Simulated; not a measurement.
Cr IV, 21 electrons, occupied as [Ar] 3d1 4s2 (not the ground configuration). All-electron calculation, Dirac Kohn-Sham, PBEsol, spin-unpolarised, spherical densities, finite nucleus; open shells fill j = l - 1/2 first; Fermi nuclear charge, rms radius 3.6452 fm. Program: a radial shooting solver on a logarithmic mesh with Libxc functionals.

Normalised radial functions P(r) = r R(r) (large component), r in bohr:

```
   r/bohr * 2p3/2 (the largest magnitude, 1.9, reaches the edge; | marks zero)
 0.002087 *
 0.002372 *
 0.002717 *
 0.003088 *
  0.00351 *
 0.004021 *
  0.00457 *
 0.005236 *
 0.005951 *
 0.006764 |*
 0.007749 |*
 0.008808 |*
  0.01001 |*
  0.01147 |*
  0.01303 | *
  0.01481 | *
  0.01697 |  *
  0.01929 |   *
   0.0221 |    *
  0.02512 |     *
  0.02855 |      *
  0.03271 |        *
  0.03717 |          *
  0.04225 |            *
  0.04841 |               *
  0.05502 |                  *
  0.06253 |                      *
  0.07164 |                          *
  0.08142 |                               *
  0.09328 |                                   *
    0.106 |                                        *
   0.1205 |                                            *
    0.138 |                                                 *
   0.1569 |                                                    *
   0.1783 |                                                     *
   0.2043 |                                                      *
   0.2322 |                                                     *
    0.266 |                                                  *
   0.3024 |                                             *
   0.3436 |                                       *
   0.3937 |                                *
   0.4475 |                         *
   0.5086 |                   *
   0.5827 |            *
   0.6622 |        *
   0.7527 |    *
   0.8623 |  *
   0.9801 |*
    1.123 |*
    1.276 *
     1.45 *
    1.662 *
    1.889 *
    2.147 *
    2.459 *
    2.795 *
    3.177 *
     3.64 *
    4.137 *
    4.739 *
    5.386 *
    6.122 *
    7.014 *
    7.971 *
```

2p3/2: eigenvalue -618.51 eV, 0 radial nodes, <r> = 0.261 bohr, 90 % of the charge inside 0.428 bohr.

Run time: the run behind this took 0.12 s of wall time on one thread (processor not recorded).
